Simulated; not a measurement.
One change: `F[Si]1([SiH3])CC1` becomes `C[Si]1([SiH3])CC1`.

PBE0-D4/def2-TZVP geometries, multiplicity 1.

```json
{"property": "ideal-gas entropy at 298 K and 1 bar (rigid rotor, harmonic PBE0-D4/def2-TZVP) / J/(mol·K)", "`F[Si]1([SiH3])CC1`": "357"}
{"property": "HOMO–LUMO gap (PBE/def2-TZVPP) / eV", "`F[Si]1([SiH3])CC1`": "4.81"}
{"property": "size of the dipole moment (B3LYP/def2-TZVPP) / D", "`F[Si]1([SiH3])CC1`": "1.25"}
{"property": "HOMO energy (PBE0/def2-TZVPP) / eV", "`F[Si]1([SiH3])CC1`": "-7.03"}
{"property": "size of the dipole moment (PBE/def2-TZVPP) / D", "`F[Si]1([SiH3])CC1`": "1.21"}
{"property": "HOMO–LUMO gap (B3LYP/def2-TZVPP) / eV", "`F[Si]1([SiH3])CC1`": "6.48"}
```

What does the change do to each property? (An estimate is asked.)

The program gave:
| property | `C[Si]1([SiH3])CC1` | shift |
| --- | --- | --- |
| ideal-gas entropy at 298 K and 1 bar (rigid rotor, harmonic PBE0-D4/def2-TZVP) / J/(mol·K) | 374 | 17 |
| HOMO–LUMO gap (PBE/def2-TZVPP) / eV | 4.87 | 0.06 |
| size of the dipole moment (B3LYP/def2-TZVPP) / D | 0.95 | -0.30 |
| HOMO energy (PBE0/def2-TZVPP) / eV | -6.64 | 0.39 |
| size of the dipole moment (PBE/def2-TZVPP) / D | 0.99 | -0.22 |
| HOMO–LUMO gap (B3LYP/def2-TZVPP) / eV | 6.39 | -0.09 |

With PBE0 the HOMO rises by 0.39 eV and the LUMO rises by 0.30 eV, so the gap narrows by about 0.09 eV. PBE moves the HOMO by 0.31 eV and ωB97M-V by 0.40 eV. The zero-point energy changes by 89.7 kJ/mol with +9 modes. Dipoles are sizes alone; their direction can turn.

Positive LUMOs are unbound, so they and the gaps depend on the basis.

B3LYP here is the variant with VWN-RPA as its local correlation; programs differ in this.

Wall times of runs on species here (12 to 15 atoms): PBE0-D4/def2-TZVPP single point (2 runs), 3.5 to 4.1 s each; B97M-V/def2-TZVPP single point (2 runs), 8 to 13 s each; wB97M-V/def2-TZVPP single point (2 runs), 12 to 16 s each; PBE0-D4/def2-TZVP relaxation (2 runs), 20 to 42 s each; PBE0-D4/def2-TZVP vibrational analysis (2 runs), 3.6 to 3.7 min each. They ran on 4 threads of AMD EPYC 7R13 or Arm Neoverse V1. The hosts were shared, so the times are rough. The program was a development build.
